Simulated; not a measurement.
Reaction (redistribution): `S[SiH2]BCl` + `O[SiH2][CH2][ZnH]` → `Cl[BH][ZnH]` + `O[SiH2]C[SiH2]S`

Program: an electronic-structure code. Geometries: PBE0-D4/def2-TZVP. ΔE: electronic, gas phase. CCSD(T)/CBS is the MP2 limit (def2-TZVPP, def2-QZVPP) plus CCSD(T) − MP2 in def2-TZVPP, frozen cores. Functionals use def2-TZVPP. B3LYP here is the variant with VWN-RPA as its local correlation; programs differ in this. Scalar relativity is left out up to krypton. One conformer a species, not always the lowest.

`S[SiH2]BCl`:

Cartesian coordinates in Å:
```
S -1.310 1.516 -0.581
Si -0.761 -0.412 0.202
B 1.176 -0.558 -0.307
Cl 2.379 0.155 0.732
H -0.393 2.183 0.142
H -1.646 -1.363 -0.517
H -1.011 -0.503 1.665
H 1.567 -1.018 -1.336
```

`O[SiH2][CH2][ZnH]`:

Cartesian coordinates in Å:
```
O 0.628 -0.051 1.414
Si -0.229 -1.001 0.330
C -0.447 0.131 -1.097
Zn 0.450 1.773 -0.478
H 0.881 -0.409 2.266
H 0.569 -2.225 0.032
H -1.503 -1.432 0.975
H 0.031 -0.237 -2.008
H -1.497 0.336 -1.320
H 1.118 3.114 -0.114
```

`Cl[BH][ZnH]`:

Cartesian coordinates in Å:
```
Cl -1.513 -0.212 1.585
B -0.363 0.554 0.505
Zn 0.690 -0.602 -0.867
H -0.284 1.738 0.664
H 1.470 -1.478 -1.887
```

`O[SiH2]C[SiH2]S`:

Cartesian coordinates in Å:
```
O -2.392 1.807 -0.211
Si -0.775 1.487 -0.206
C -0.398 -0.306 0.157
Si 1.417 -0.719 0.299
S 1.775 -2.740 0.911
H -2.921 1.449 -0.924
H -0.166 1.842 -1.520
H -0.212 2.351 0.858
H -0.829 -0.930 -0.634
H -0.889 -0.586 1.096
H 2.090 -0.454 -0.999
H 2.063 0.088 1.364
H 1.236 -3.288 -0.191
```

(1) Is it downhill or uphill in electronic energy at CCSD(T)/CBS, and by how much? (Estimate.)

(2) What do these levels give: B3LYP-D4, ωB97X-V, PBE, r2SCAN, PBE0, CCSD/CBS(def2)? (Estimate.)

Largest T1 diagnostic among the species: 0.015.

Answers

(1) The calculation gave: Uphill: ΔE = +0.06 eV.

(2) The program gave: B3LYP-D4 0.06, ωB97X-V 0.05, PBE 0.10, r2SCAN 0.11, PBE0 0.07, CCSD/CBS(def2) 0.04 eV.

In def2-TZVPP, CCSD(T) changes the Hartree–Fock value by +0.10 eV (the triples alone add +0.02 eV) and MP2 changes it by +0.11 eV.

Wall-clock times of runs on species here (5 to 13 atoms): PBE0-D4/def2-TZVPP single point (4 runs), 2.5 to 5 s each on 2 to 4 threads; B3LYP-D4/def2-TZVPP single point (4 runs), 3.9 to 8 s each on 2 to 4 threads; wB97X-V/def2-TZVPP single point (4 runs), 6.5 to 12 s each on 2 to 4 threads; PBE0-D4/def2-TZVP relaxation (4 runs), 13 to 37 s each on 2 to 4 threads; PBE0-D4/def2-TZVP vibrational analysis (2 runs), 56 to 93 s each on 2 threads; CCSD(T)/def2-TZVPP single point (2 runs), 52 s to 5.5 min each on 2 to 4 threads. They ran on AMD EPYC 9R14 or Arm Neoverse V1. The hosts were shared, and the program was a development build.
